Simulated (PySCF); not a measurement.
Here is a job for PySCF.
```python
from pyscf import gto, scf, dft

mol = gto.Mole()
mol.atom = '''
    F    -1.55699791   -1.01206517    0.07374414
    C    -0.85015423    0.02709998    0.00640006
    F    -1.49079797    1.10534875   -0.09839782
    Br    0.92945966   -0.02863292    0.00524237
'''
mol.basis = 'sto-3g'
mol.spin = 1
mol.verbose = 3
mol.build()

mf = dft.UKS(mol)
mf.xc = 'm062x'
mf.kernel()
```

Question: What does this run give for the Mulliken (on the basis functions themselves) charges in atom order, dipole moment, HOMO energy, number of basis functions, nuclear repulsion energy?

Answer: 
```json
{
  "Mulliken (on the basis functions themselves) charges in atom order": "F1 -0.07, C2 0.08, F3 -0.07, Br4 0.06",
  "dipole_moment": "0.34 D",
  "HOMO energy": "-2.76 eV",
  "number_of_basis_functions": "33",
  "nuclear_repulsion_energy": "252.6302 Eh"
}
```

These values belong to the state on which the SCF converged, which isn't shown to be the lowest. They also belong to the nearly planar geometry in the input, which was held fixed; the free CF2Br radical is pyramidal.
